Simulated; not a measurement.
Cost and result for the atomization energy of C₃H₅FSn, SMILES `C=C=[C](F)[SnH3]` (10 atoms, 9 bonds).

```xyz
10

C     1.953   -0.287   -1.185
C     0.786   -0.573   -0.685
C    -0.379   -0.764   -0.142
F    -1.045   -1.934   -0.314
Sn   -1.374    0.701    1.061
H     2.050    0.174   -2.164
H     2.869   -0.512   -0.647
H    -2.869    1.081    0.335
H    -0.360    2.065    1.125
H    -1.632    0.050    2.615
```

Charge 0, multiplicity 1. Correlated methods include outer-core shells of Sn, which these sets cover unevenly. Sn: def2 effective core potential. The geometry is a stationary point of PBE0-D4/def2-TZVP. Program: an electronic-structure code. All runs use 4 threads of an AMD EPYC 9R45 on a shared host. Times are those of one run each, without the atoms' runs, and a repeat can differ threefold. Electronic energies, without spin–orbit coupling; frozen cores. CCSD(T)/CBS adds CCSD(T) − MP2 in def2-TZVPP to the MP2 limit, and its time is that of the two runs behind it. T1 = 0.014. With those shells the extrapolation isn't a true limit. B3LYP takes the VWN-RPA correlation (the form of Gaussian; ORCA's B3LYP/G).

CCSD(T)/CBS is a level of theory with its own doubt, some kJ/mol a heavy atom from the limit and from the frozen cores, so smaller differences don't rank the functionals.

| level | functions | wall time |
| --- | --- | --- |
| PBE-D4/def2-TZVPP (with forces) | 244 | 1.1 s |
| r2SCAN-D4/def2-TZVPP (with forces) | 244 | 1.6 s |
| PBE0-D4/def2-TZVPP | 244 | 1.9 s |
| B2PLYP/def2-TZVPP | 244 | 2.1 s |
| B3LYP-D4/def2-TZVPP (with forces) | 244 | 2.4 s |
| ωB97X-V/def2-TZVPP | 244 | 2.8 s |
| ωB97M-V/def2-TZVPP (with forces) | 244 | 4 s |
| MP2/def2-QZVPP | 460 | 9 s |
| CCSD(T)/def2-TZVPP | 244 | 67 s |
| CCSD(T)/CBS(def2) | – | 76 s |

(1) What atomization energy does each give, and how far from CCSD(T)/CBS? (An estimate is asked.)

Answers

(1) Computed: 
| level | atomization (kJ/mol) | difference from CCSD(T)/CBS | per bond |
| --- | --- | --- | --- |
| PBE-D4/def2-TZVPP (with forces) | 3675.4 | 110.4 | 12.3 |
| r2SCAN-D4/def2-TZVPP (with forces) | 3579.9 | 14.9 | 1.7 |
| PBE0-D4/def2-TZVPP | 3581.6 | 16.6 | 1.9 |
| B2PLYP/def2-TZVPP | 3521.3 | -43.7 | -4.9 |
| B3LYP-D4/def2-TZVPP (with forces) | 3564.3 | -0.7 | -0.1 |
| ωB97X-V/def2-TZVPP | 3574.0 | 9.0 | 1.0 |
| ωB97M-V/def2-TZVPP (with forces) | 3568.7 | 3.7 | 0.4 |
| MP2/def2-QZVPP | 3573.2 | 8.2 | 0.9 |
| CCSD(T)/def2-TZVPP | 3476.0 | -89.0 | -9.9 |
| CCSD(T)/CBS(def2) | 3565.0 | 0.0 | 0.0 |

The D4 term adds +32.3 kJ/mol with B3LYP and +17.0 kJ/mol with PBE0; it sums over pairs of atoms, weighted by their polarisabilities, and B3LYP, whose exchange is more repulsive, gets the larger term. In def2-TZVPP, CCSD(T) changes the Hartree–Fock value by +970.9 kJ/mol (the triples alone add +70.8 kJ/mol) and MP2 changes it by +1015.4 kJ/mol; breaking electron pairs costs correlation energy, which Hartree–Fock lacks. From PBE to PBE0 (25 % exact exchange), in def2-TZVPP and without D4, the atomization energy moves by −90.8 kJ/mol: exact exchange takes away binding that semilocal exchange gives to molecules.

Spin–orbit coupling would lower the free Sn atoms strongly, and the atomization energy with them, by more than many differences here. For some Ge, Se and Sn compounds the MP2-based and the directly extrapolated limit differ by 10 to 25 kJ/mol.
